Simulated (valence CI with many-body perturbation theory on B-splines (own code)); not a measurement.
**Cf⁶⁷⁺: electric-dipole lines**

Method: configuration interaction combined with many-body perturbation theory (CI+MBPT): three valence electrons over a frozen Dirac-Fock core [Ar] 3d10, radial functions for each j: 11 s, 11 p, 10 d, 8 f, 5 g, 2 h, with the one-electron correlation potential Σ1, the two-electron term Σ2, the three-electron term Σ3, Breit, model QED; selected CI, second order for the rest, scaled by the run's own slope (own B-spline code, finite nucleus).

No measured spectrum was set against this ion. As an estimate, large intervals hold to a few tenths of a per cent, small ones and those within an open d or f shell to about a per cent.

Lines 201 to 250 of 551 in falling wavelength, among levels below 16167 × 10³ cm⁻¹, chosen from the strongest by gf and those to the six lowest levels. Wavelengths and rates use the calculated energies. Electric multipoles are in the length gauge, E1 and E2 with the static RPA response of the core. Weak lines are less certain than strong ones. Lines between different terms over intervals too small for the method are left out, as are lines whose strength nearly cancels. Where a level lies close to another of its J and parity, the split of strength between their lines is uncertain. The highest levels of a list are the least certain.

Levels are named by their leading jj configuration (3d3/2^4 stands for four electrons in 3d with j = 3/2), which in mixed levels can hold well under half, so a name can repeat and another be missing. Letters in brackets count levels of one name in rising energy.

```csv
λ vac (nm),Upper,Lower,A (s⁻¹),S (a.u.) with core polarisation,S without
3.645,(4p1/2 4p3/2 4d5/2) J=7/2 [b],(4p1/2 4p3/2^2) J=5/2,1.62e+12,3.09e-01,3.23e-01
3.645,(4s 4d5/2 4f5/2) J=7/2 [b],(4s 4d3/2 4d5/2) J=5/2 [b],3.29e+11,6.28e-02,6.55e-02
3.645,(4s 4p1/2 4d5/2) J=5/2 [a],(4s 4p1/2 4p3/2) J=3/2 [a],1.07e+12,1.54e-01,1.60e-01
3.641,(4s 4d5/2 4f7/2) J=7/2,(4s 4p3/2 4f7/2) J=7/2 [a],3.22e+11,6.14e-02,6.40e-02
3.640,(4p1/2 4d5/2^2) J=5/2,(4p1/2 4p3/2 4d5/2) J=5/2 [a],9.81e+11,1.40e-01,1.46e-01
3.639,(4p1/2 4p3/2 4f5/2) J=1/2,(4p1/2 4p3/2 4d3/2) J=1/2 [b],5.79e+11,2.76e-02,2.87e-02
3.637,(4s 4d5/2 4f5/2) J=1/2 [a],(4s 4p3/2 4f5/2) J=1/2,9.31e+11,4.42e-02,4.61e-02
3.637,(4s 4p3/2 4d5/2) J=3/2 [b],(4s 4p3/2^2) J=1/2,9.77e+11,9.27e-02,9.67e-02
3.635,(4s 4p3/2 4d5/2) J=5/2 [b],(4s 4p3/2^2) J=3/2,1.97e+12,2.80e-01,2.92e-01
3.634,(4s 4p1/2 4f5/2) J=3/2,(4s 4p1/2 4d3/2) J=1/2,6.00e+11,5.69e-02,5.93e-02
3.629,(4p1/2 4p3/2 4d5/2) J=5/2 [b],(4p1/2 4p3/2^2) J=3/2,1.81e+12,2.57e-01,2.68e-01
3.628,(4s^2 4f5/2) J=5/2,(4s^2 4d3/2) J=3/2,6.39e+11,9.04e-02,9.42e-02
3.627,(4s 4p3/2 4f5/2) J=3/2 [b],(4s 4p3/2 4d3/2) J=1/2 [b],7.16e+11,6.74e-02,7.03e-02
3.626,(4s 4p3/2 4d5/2) J=7/2 [a],(4s 4p3/2^2) J=5/2,1.07e+12,2.01e-01,2.10e-01
3.624,(4p1/2 4d5/2^2) J=3/2,(4p1/2 4p3/2 4d5/2) J=3/2 [a],9.98e+11,9.37e-02,9.78e-02
3.623,(4s 4d5/2 4f5/2) J=3/2 [b],(4s 4d3/2 4d5/2) J=3/2 [b],6.60e+11,6.20e-02,6.46e-02
3.623,(4s 4d3/2 4f5/2) J=3/2 [a],(4s 4d3/2^2) J=3/2,4.39e+11,4.12e-02,4.29e-02
3.613,(4s 4p3/2 4f5/2) J=5/2 [b],(4s 4p3/2 4d3/2) J=3/2 [b],9.24e+11,1.29e-01,1.35e-01
3.611,(4s 4d5/2 4f7/2) J=9/2,(4s 4p3/2 4f5/2) J=9/2,2.62e+11,6.09e-02,6.35e-02
3.607,(4s 4d5/2 4f5/2) J=7/2 [b],(4s 4p3/2 4f5/2) J=7/2 [a],3.41e+11,6.32e-02,6.60e-02
3.606,(4s 4d3/2 4f5/2) J=3/2 [b],(4s 4d3/2^2) J=1/2,6.58e+11,6.09e-02,6.35e-02
3.605,(4s 4d5/2 4f5/2) J=1/2 [a],(4s 4p3/2 4f5/2) J=3/2 [a],7.60e+11,3.51e-02,3.67e-02
3.603,(4s 4d3/2 4d5/2) J=7/2 [b],(4s 4p3/2 4d3/2) J=5/2 [a],2.15e+11,3.98e-02,4.15e-02
3.602,(4s 4d3/2 4f5/2) J=5/2 [b],(4s 4d3/2^2) J=5/2,4.07e+11,5.63e-02,5.87e-02
3.601,(4s 4d5/2 4f5/2) J=5/2 [b],(4s 4d3/2 4d5/2) J=5/2 [b],5.12e+11,7.08e-02,7.38e-02
3.598,(4s 4d3/2 4f5/2) J=5/2 [a],(4s 4d3/2^2) J=3/2,3.59e+11,4.95e-02,5.16e-02
3.596,(4p1/2 4d5/2^2) J=9/2,(4p1/2 4p3/2 4d5/2) J=9/2,3.88e+11,8.92e-02,9.30e-02
3.587,(4p1/2 4p3/2 4f5/2) J=7/2 [b],(4p1/2 4p3/2 4d3/2) J=5/2 [b],1.25e+12,2.27e-01,2.37e-01
3.587,(4s 4d3/2 4f5/2) J=1/2,(4s 4d3/2^2) J=1/2,9.30e+11,4.24e-02,4.42e-02
3.585,(4s 4p1/2 4d5/2) J=5/2 [b],(4s 4p1/2 4p3/2) J=5/2,2.14e+11,2.92e-02,3.05e-02
3.584,(4s 4d5/2 4f5/2) J=9/2 [a],(4s 4d3/2 4d5/2) J=9/2,4.45e+11,1.01e-01,1.05e-01
3.579,(4s 4p3/2 4f5/2) J=3/2 [a],(4s 4p3/2 4d3/2) J=1/2 [a],6.41e+11,5.80e-02,6.05e-02
3.573,(4s 4d3/2 4f5/2) J=7/2 [b],(4s 4d3/2^2) J=5/2,1.03e+12,1.86e-01,1.94e-01
3.570,(4s 4d5/2^2) J=5/2,(4s 4p3/2 4d5/2) J=5/2 [a],1.21e+12,1.63e-01,1.70e-01
3.568,(4s 4p3/2 4f5/2) J=5/2 [a],(4s 4p3/2 4d3/2) J=3/2 [a],1.08e+12,1.46e-01,1.52e-01
3.567,(4s 4d5/2 4f5/2) J=7/2 [b],(4s 4d3/2 4d5/2) J=7/2 [b],1.92e+11,3.43e-02,3.58e-02
3.567,(4s 4d5/2^2) J=3/2,(4s 4p3/2 4d5/2) J=3/2 [a],7.09e+11,6.35e-02,6.62e-02
3.563,(4s 4p3/2 4f5/2) J=7/2 [a],(4s 4p3/2 4d3/2) J=5/2 [a],1.21e+12,2.16e-01,2.25e-01
3.562,(4s 4d5/2 4f5/2) J=3/2 [a],(4s 4d3/2 4d5/2) J=3/2 [a],1.01e+12,8.97e-02,9.36e-02
3.561,(4s 4p1/2 4d5/2) J=3/2,(4s 4p1/2 4p3/2) J=5/2,3.13e+10,2.79e-03,2.92e-03
3.554,(4p1/2 4d5/2^2) J=7/2,(4p1/2 4p3/2 4d5/2) J=7/2 [a],3.85e+11,6.81e-02,7.11e-02
3.547,(4s 4p3/2 4f5/2) J=1/2,(4s 4p3/2 4d3/2) J=1/2 [a],6.88e+11,3.03e-02,3.16e-02
3.546,(4s 4p3/2 4f5/2) J=7/2 [b],(4s 4p3/2 4d3/2) J=5/2 [b],1.48e+12,2.60e-01,2.71e-01
3.540,(4s 4d5/2 4f5/2) J=5/2 [a],(4s 4d3/2 4d5/2) J=5/2 [a],9.36e+11,1.23e-01,1.28e-01
3.527,(4s 4d3/2 4d5/2) J=5/2 [b],(4s 4p3/2 4d3/2) J=5/2 [a],3.16e+11,4.11e-02,4.29e-02
3.524,(4s 4d5/2 4f5/2) J=7/2 [a],(4s 4d3/2 4d5/2) J=7/2 [a],7.27e+11,1.26e-01,1.31e-01
3.515,(4p1/2^2 4f5/2) J=5/2,(4p1/2^2 4d3/2) J=3/2,8.28e+11,1.06e-01,1.11e-01
3.512,(4s 4p1/2 4f5/2) J=7/2,(4s 4p1/2 4d3/2) J=5/2,7.28e+11,1.24e-01,1.30e-01
3.510,(4s 4p3/2 4f5/2) J=9/2,(4s 4p3/2 4d3/2) J=7/2,1.58e+12,3.37e-01,3.51e-01
3.505,(4s 4d3/2 4f5/2) J=5/2 [b],(4s 4d3/2^2) J=3/2,1.01e+12,1.28e-01,1.34e-01
```

Run time: the run behind this took 88 s of wall time on one thread of Arm Neoverse V2. The host was shared, so the time is rough.
